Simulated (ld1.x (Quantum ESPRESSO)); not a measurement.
## Before and after: TM potential for actinium (Ac)

* Element: Ac (Z = 89)
* Generator: ld1.x (Quantum ESPRESSO) 7.5
* Type: norm-conserving Troullier–Martins (Kleinman–Bylander form)
* Functional: PBE
* Relativity: scalar-relativistic
* Frozen core: [Rn]
* Valence charge: 3
* Reference configuration: 6d2 7s1 7p0
* Partial waves: 7s (bound): rc 2.80 bohr; 7p (bound, empty): rc 4.10 bohr; 6d (bound): rc 4.15 bohr; 5f channel at 0.2 Ry: rc 3.40 bohr
* Local potential: all-electron potential smoothed inside 4.10 bohr (lloc = -2)
* Core correction: a·sin(br)/r model core inside 2.80 bohr

Change: all radii but the core radius scaled by about 0.88 (s 2.46, p 3.58, d 3.64, f 2.98 bohr); local potential all-electron potential smoothed inside 3.58 bohr (lloc = -2).

Cutoffs: the cutoffs (Ry, on a coarse ladder) from which the occupation-weighted sum of valence levels, in a spherical-Bessel basis at the reference potential, stays within 10 and 1 mRy of its value at 400 Ry; they do not see the model core or the augmentation charge, which bear on the density cutoff. Errors are all-electron minus pseudo energies relative to the spin-unpolarised reference configuration.

Predict the effect on cutoff, ghosts and configuration errors.

The potential gets harder (8 Ry and 15 Ry → 30 Ry and 40 Ry); a bound ghost appears in s, which as a rule spoils a file; of the 7 tests that both files solve, the error grows in 1 and shrinks in 5 by more than 15 % and 0.3 meV (median size 28.4 → 3.1 meV). A smaller radius makes the pseudo-wave follow the all-electron one further in, where it bends more sharply, so more plane waves are needed.

```csv
quantity,base,changed
"cutoff, loose",8 Ry,30 Ry
"cutoff, tight",15 Ry,40 Ry
loose cutoff by channel (10 mRy a level),"s 8 Ry, d 6 Ry","s 30 Ry, d 6 Ry"
bound ghosts,none,s
"error for 6d1 7s2 7p0, meV [ΔE -1.74 eV]",-3.9,+3.1
"error for 6d1 7s1 7p0, meV [ΔE 4.51 eV]",-16,-4.7
"error for 6d1 7s0 7p0, meV [ΔE 15.76 eV]",-137,-136
"error for 6d1 7s0 7p2, meV [ΔE 4.08 eV]",-77,+3.1
"error for 6d0 7s2 7p1, meV [ΔE -0.32 eV]",-51,+1.3
"error for 6d1.5 7s1.5 7p0, meV [ΔE -0.89 eV]",-0.3,+1.5
"error for 6d1 7s1 7p1, meV [ΔE 1.10 eV]",-28,-8.4
```

 A true bound ghost makes a file unfit for plane-wave use even where its test errors are small: the radial tests pick states by their node count and pass the ghost by.

Time and hardware: two timed runs behind this needed 2.3 s of wall time each, on one thread (processor not recorded).
